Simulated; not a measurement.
The numbers below are computed, except where a source is named.
Am I, configuration [Rn] 5f7 7s1 7p1 (not the ground configuration). Level of theory: scalar-relativistic Kohn-Sham, r2SCAN, spin-unpolarised, spherical densities, finite nucleus; meta-GGA in the generalised Kohn-Sham scheme; Fermi nuclear charge, rms radius 5.9048 fm (a radial shooting solver on a logarithmic mesh with Libxc functionals).

Normalised radial functions P(r) = r R(r), r in bohr:

r	5d
0.001438	0.0001
0.002381	0.0003
0.00391	0.0011
0.006472	0.0042
0.01063	0.0148
0.01759	0.0495
0.02912	0.1459
0.04782	0.3370
0.07917	0.5107
0.13	0.2130
0.2152	-0.5981
0.3534	-0.3660
0.585	1.0386
0.9683	1.0591
1.59	0.2722
2.632	0.0165
4.322	0.0001
7.155	0.0000
11.75	0.0000
19.45	0.0000

5d: eigenvalue -115.04 eV, 2 radial nodes at r = 0.149, 0.405 bohr, <r> = 0.825 bohr, 90 % of the charge inside 1.20 bohr.

Timing: the run behind this took 0.14 s of wall time on one thread (processor not recorded).
